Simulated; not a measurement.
Cartesian coordinates in Å:
```
C 0.728 0.927 -1.251
Si -0.252 0.078 0.086
O -1.879 0.224 -0.122
S 0.417 1.020 1.907
B 0.198 -1.881 0.345
F -0.659 -2.691 0.942
H 1.799 0.756 -1.116
H 0.555 2.006 -1.244
H 0.442 0.544 -2.234
H -2.257 1.104 -0.074
H -0.360 0.269 2.706
H 1.267 -2.356 0.057
```

Total charge 0; spin multiplicity 1.

**Question.** List the ωB97M-V/def2-TZVPP orbital energies in eV. (Estimate.)

**Answer.** Computed: Occupied: -2426.63, -1807.56, -678.10, -526.26, -281.17, -220.64, -189.35, -163.74, -163.66, -163.58, -148.53, -102.68, -102.64, -102.60, -36.88, -30.99, -23.28, -22.37, -18.76, -17.98, -16.08, -15.76, -15.56, -14.80, -14.26, -13.74, -13.41, -12.84, -12.38, -10.96, -10.26, -9.47. Lowest empty: 0.34, 1.81, 2.41, 2.62, 3.14, 3.86, 4.12, 4.30.

Wall time of a run on this molecule (12 atoms): wB97M-V/def2-TZVPP single point, 3.1 s. It ran on one NVIDIA H100 GPU, with 2 threads of AMD EPYC 7R13. The host and GPU were shared, so the time is rough. The program was a development build.
